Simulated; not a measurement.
Species: Po LV. Configuration: [Ar] 3d10 4s2.

Calculated with a radial shooting solver on a logarithmic mesh with Libxc functionals: scalar-relativistic Kohn-Sham, PBE, spin-unpolarised, spherical densities, point nucleus.

Energy parts (hartree):
total: -19910.6791
kinetic: 22965.2133
electron-nucleus: -46011.0040
Hartree: 3419.4623
exchange-correlation: -284.3508

Orbitals (lengths in bohr, moments of r in powers of bohr; r(max) is where P^2 peaks; r(90%) holds 90 % of the orbital's charge):
| orbital | occ. | eigenvalue (hartree) | <1/r> | r(max) | <r^2> | r(90%) |
|---|---|---|---|---|---|---|
| 1s | 2 | -3541.910 | 105.4 | 0.009470 | 0.0003350 | 0.0285 |
| 2s | 2 | -730.2581 | 24.81 | 0.05516 | 0.005048 | 0.101 |
| 2p | 6 | -639.3763 | 21.58 | 0.04615 | 0.004333 | 0.0971 |
| 3s | 2 | -255.9938 | 9.368 | 0.1543 | 0.03132 | 0.242 |
| 3p | 6 | -229.8888 | 8.448 | 0.1544 | 0.03225 | 0.249 |
| 3d | 10 | -205.2796 | 7.912 | 0.1252 | 0.02629 | 0.231 |
| 4s | 2 | -126.3120 | 4.633 | 0.3238 | 0.1198 | 0.461 |

The highest occupied level is 4s at -3437.1 eV. For comparison, the ionisation energy in NIST's Atomic Spectra Database is 3450 eV (theoretical). In exact Kohn-Sham theory the highest level is minus the ionisation energy; the functional's error, spin-orbit coupling or QED terms that a run lacks, the filling of open shells and the uncertainty of a tabulated value can all part the two.

Beside tabulated values, note that scalar-relativistic runs lack spin-orbit coupling.

The calculation behind this took 0.08 s of wall time on one thread (processor not recorded).
